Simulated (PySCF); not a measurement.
All values below come from PBE0-D4/def2-TZVP (PySCF).

```python
import json, numpy as np
from pyscf import gto, dft
from fastk import lowrank_exchange
atoms = """
S      1.284062    -0.440078     1.214897
C      0.000000     0.000000    -0.000000
S      0.461079     1.410796    -1.056182
S     -1.435706     0.339331     1.068672
S     -0.309435    -1.310049    -1.227388
H      2.238143    -0.652376     0.294893
H      0.648895     2.258258    -0.032326
H     -2.261244     0.637028     0.052989
H     -0.625793    -2.242910    -0.315555
"""
def scf(charge, spin, dm0=None):
    mol = gto.M(atom=atoms, basis='def2-tzvp', ecp={}, charge=charge, spin=spin, verbose=4, max_memory=3780)
    mf = dft.KS(mol, xc='pbe0').density_fit(auxbasis="def2-universal-jkfit")
    mf.disp = 'd4'
    mf.grids.level = 3
    mf.conv_tol = 1e-8
    mf.max_cycle = 60
    mf.kernel(dm0)
    if not mf.converged:
        mf = mf.newton().run(mf.mo_coeff, mf.mo_occ).undo_soscf()
    return mf
mf = scf(0, 0)
lowrank_exchange(mf)  # same exchange matrices as the stock routine, built faster for response steps
e, occ = np.ravel(mf.mo_energy), np.ravel(mf.mo_occ)
ev = 27.211386245988
occupied, empty = np.sort(e[occ > 0]) * ev, np.sort(e[occ == 0]) * ev
print("highest occupied levels (eV):", np.round(occupied[-6:], 3))
print("lowest empty levels (eV):", np.round(empty[:6], 3))
res = dict(converged=bool(mf.converged), energy=mf.e_tot, dispersion=float(mf.get_dispersion()) if mf.do_disp() else 0.0, nlc=bool(mf.do_nlc()), nao=mf.mol.nao, cycles=mf.cycles,
           occupied=occupied[-8:].tolist(), empty=empty[:8].tolist(), dipole=mf.dip_moment().tolist(), s2=float(mf.spin_square()[0]),
           mulliken=mf.mulliken_pop(verbose=3)[1].tolist(), meta_lowdin=mf.mulliken_meta(verbose=3)[1].tolist())
mf.grids = dft.gen_grid.Grids(mf.mol).set(level=1).build()  # coarser grid for the response steps
for singlet, n in ((True, 6), (False, 3)):
    td = mf.TDA(); td.singlet = singlet; td.nstates = n; td.conv_tol = 1e-4; td.kernel(); td.analyze(verbose=3)
    res["singlets" if singlet else "triplets"] = dict(e=(td.e * ev).tolist(), converged=np.ravel(td.converged).tolist(), f=td.oscillator_strength().tolist() if singlet else None)
json.dump(res, open("result.json", "w"))
```

Output (fastk is a local helper that only speeds up exchange builds; the second block of atomic charges is the meta-Löwdin one):

```
nuclear repulsion = 447.749766094839
number of shells = 79
number of NR pGTOs = 330
number of NR cGTOs = 203
basis = def2-tzvp
ecp = {}

******** <class 'pyscf.df.df_jk.DFRKS'> ********
method = DFRKS
initial guess = minao
damping factor = 0
level_shift factor = 0
DIIS = <class 'pyscf.scf.diis.CDIIS'>
diis_start_cycle = 1
diis_space = 8
diis_damp = 0
SCF conv_tol = 1e-08
SCF conv_tol_grad = None
SCF max_cycles = 60
direct_scf = False
XC library pyscf.dft.libxc version 7.1.2
    S. Lehtola, C. Steigemann, M. J. T. Oliveira, and M. A. L. Marques,  SoftwareX 7, 1–5 (2018)
XC functionals = pbe0
    C. Adamo and V. Barone,  J. Chem. Phys. 110, 6158 (1999)
    M. Ernzerhof and G. E. Scuseria,  J. Chem. Phys. 110, 5029 (1999)
radial grids:
    Treutler-Ahlrichs [JCP 102, 346 (1995); DOI:10.1063/1.469408] (M4) radial grids

becke partition: Becke, JCP 88, 2547 (1988); DOI:10.1063/1.454033
grids dens level: 3
symmetrized grids: False
small_rho_cutoff = 0
Initial guess from minao.
tot grids = 128872
******** <class 'pyscf.df.df.DF'> ********
auxbasis = def2-universal-jkfit
Calc dispersion correction with DFTD4.
Parameters: xc=pbe0, atm=True
init E= -1633.2411660967
  HOMO = -0.255691884251959  LUMO = -0.0953203383660011  gap/eV = 4.36393
cycle= 1 E= -1632.69465594239  delta_E= 0.547  |g|= 0.361  |ddm|= 2.48
  HOMO = -0.233735767586069  LUMO = -0.0567171180966568  gap/eV = 4.81692
cycle= 2 E= -1632.65200374108  delta_E= 0.0427  |g|= 0.586  |ddm|= 0.609
  HOMO = -0.23589186376557  LUMO = -0.0447557225492687  gap/eV = 5.20108
cycle= 3 E= -1632.7291004924  delta_E= -0.0771  |g|= 0.0873  |ddm|= 0.371
  HOMO = -0.248362013708284  LUMO = -0.0542727255974711  gap/eV = 5.28144
cycle= 4 E= -1632.7309487929  delta_E= -0.00185  |g|= 0.0409  |ddm|= 0.118
  HOMO = -0.245700132284849  LUMO = -0.0513349111292349  gap/eV = 5.28895
cycle= 5 E= -1632.73137628323  delta_E= -0.000427  |g|= 0.00289  |ddm|= 0.0362
  HOMO = -0.245505584703213  LUMO = -0.0510795866888358  gap/eV = 5.29060
cycle= 6 E= -1632.73137818609  delta_E= -1.9e-06  |g|= 0.000987  |ddm|= 0.00352
  HOMO = -0.24560321826139  LUMO = -0.0511336911697207  gap/eV = 5.29179
cycle= 7 E= -1632.73137841242  delta_E= -2.26e-07  |g|= 0.000111  |ddm|= 0.000973
  HOMO = -0.245602619797388  LUMO = -0.0511379419873563  gap/eV = 5.29165
cycle= 8 E= -1632.73137841647  delta_E= -4.05e-09  |g|= 2.48e-05  |ddm|= 0.000151
  HOMO = -0.245602851428995  LUMO = -0.0511365905464132  gap/eV = 5.29170
Extra cycle  E= -1632.73137841657  delta_E= -1.06e-10  |g|= 1.57e-05  |ddm|= 3.35e-05
converged SCF energy = -1632.73137841657
highest occupied levels (eV): [-10.886  -9.543  -8.396  -7.472  -7.472  -6.683]
lowest empty levels (eV): [-1.391  0.268  0.494  0.494  0.772  0.822]
Calc dispersion correction with DFTD4.
Parameters: xc=pbe0, atm=True
Dipole moment(X, Y, Z, Debye): -0.00000,  0.00001, -0.00003
 ** Mulliken atomic charges  **
charge of    0S =     -0.17686
charge of    1C =      0.02790
charge of    2S =     -0.17688
charge of    3S =     -0.17687
charge of    4S =     -0.17687
charge of    5H =      0.16989
charge of    6H =      0.16990
charge of    7H =      0.16990
charge of    8H =      0.16989
 ** Mulliken atomic charges  **
charge of    0S =     -0.05608
charge of    1C =     -0.22137
charge of    2S =     -0.05608
charge of    3S =     -0.05608
charge of    4S =     -0.05608
charge of    5H =      0.11142
charge of    6H =      0.11142
charge of    7H =      0.11142
charge of    8H =      0.11142
tot grids = 40336

******** <class 'pyscf.tdscf.rks.TDA'> for <class 'pyscf.df.df_jk.DFRKS'> ********
nstates = 6 singlet
deg_eia_thresh = 1.000e-03
wfnsym = None
conv_tol = 0.0001
eigh lindep = 1e-12
eigh level_shift = 0
eigh max_cycle = 100

Excitation energies (eV)
[3.84966807 4.73122931 4.73125336 5.29298    5.78839954 5.78841006]

** Singlet excitation energies and oscillator strengths **
Excited State   1:      3.84967 eV    322.06 nm  f=0.0000
Excited State   2:      4.73123 eV    262.05 nm  f=0.0089
Excited State   3:      4.73125 eV    262.05 nm  f=0.0089
Excited State   4:      5.29298 eV    234.24 nm  f=0.0000
Excited State   5:      5.78840 eV    214.19 nm  f=0.0143
Excited State   6:      5.78841 eV    214.19 nm  f=0.0143

******** <class 'pyscf.tdscf.rks.TDA'> for <class 'pyscf.df.df_jk.DFRKS'> ********
nstates = 3 triplet
deg_eia_thresh = 1.000e-03
wfnsym = None
conv_tol = 0.0001
eigh lindep = 1e-12
eigh level_shift = 0
eigh max_cycle = 100

Excitation energies (eV)
[3.5243586  4.19112693 4.19115349]

** Triplet excitation energies and oscillator strengths **
Excited State   1:      3.52436 eV    351.79 nm  f=0.0000
Excited State   2:      4.19113 eV    295.83 nm  f=0.0000
Excited State   3:      4.19115 eV    295.82 nm  f=0.0000
```

Cost: roughly 2.3 core-minutes.
